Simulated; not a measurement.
Values are calculated unless marked as measured or tabulated.
Task: All-electron atom: Cm12+ in [Hg] 5f(5/2: 2, 7/2: 0) 6p(1/2: 1, 3/2: 1). Code: a radial shooting solver on a logarithmic mesh with Libxc functionals. Model: Dirac Kohn-Sham, relativistic LDA (MacDonald-Vosko exchange, VWN5 correlation), spin-unpolarised, spherical densities, finite nucleus; Fermi nuclear charge, rms radius 5.8153 fm. Some entries of the table are withheld. Estimate them.

| orbital | occ. | eigenvalue (eV) | <r^2> (bohr^2) |
|---|---|---|---|
| 1s1/2 | 2 | -127531.3 | 0.0002343 |
| 2s1/2 | 2 | -24401.23 | 0.003424 |
| 2p1/2 | 2 | -23607.09 | (1) |
| 2p3/2 | 4 | -18946.40 | (2) |
| 3s1/2 | 2 | (3) | (4) |
| 3p1/2 | 2 | -6035.344 | 0.01977 |
| 3p3/2 | 4 | -4947.834 | 0.02581 |
| 3d3/2 | 4 | -4360.991 | 0.01923 |
| 3d5/2 | 6 | -4144.282 | 0.02083 |
| 4s1/2 | 2 | -1823.613 | 0.1016 |
| 4p1/2 | 2 | -1653.599 | 0.1006 |
| 4p3/2 | 4 | -1363.006 | 0.1270 |
| 4d3/2 | 4 | -1091.599 | 0.1246 |
| 4d5/2 | 6 | -1038.547 | 0.1328 |
| 4f5/2 | 6 | -679.6088 | (5) |
| 4f7/2 | 8 | -665.1801 | (6) |
| 5s1/2 | 2 | -567.9542 | 0.4178 |
| 5p1/2 | 2 | -498.7868 | 0.4463 |
| 5p3/2 | 4 | -424.0625 | 0.5573 |
| 5d3/2 | 4 | -320.7173 | 0.6623 |
| 5d5/2 | 6 | -308.9544 | 0.7028 |
| 6s1/2 | 2 | -228.7846 | 1.602 |
| 6p1/2 | 1 | -203.5310 | 1.798 |
| 5f5/2 | 2 | -191.1986 | 1.047 |
| 5f7/2 | 0 | -189.0187 | 1.074 |
| 6p3/2 | 1 | -183.5481 | 2.164 |

Result: 
(1) 2p1/2 <r^2> (bohr^2): 0.002334
(2) 2p3/2 <r^2> (bohr^2): 0.003490
(3) 3s1/2 eigenvalue (eV): -6404.383
(4) 3s1/2 <r^2> (bohr^2): 0.02214
(5) 4f5/2 <r^2> (bohr^2): 0.1226
(6) 4f7/2 <r^2> (bohr^2): 0.1265

Timing: the run behind this needed 0.18 s of wall time on one thread (processor not recorded).
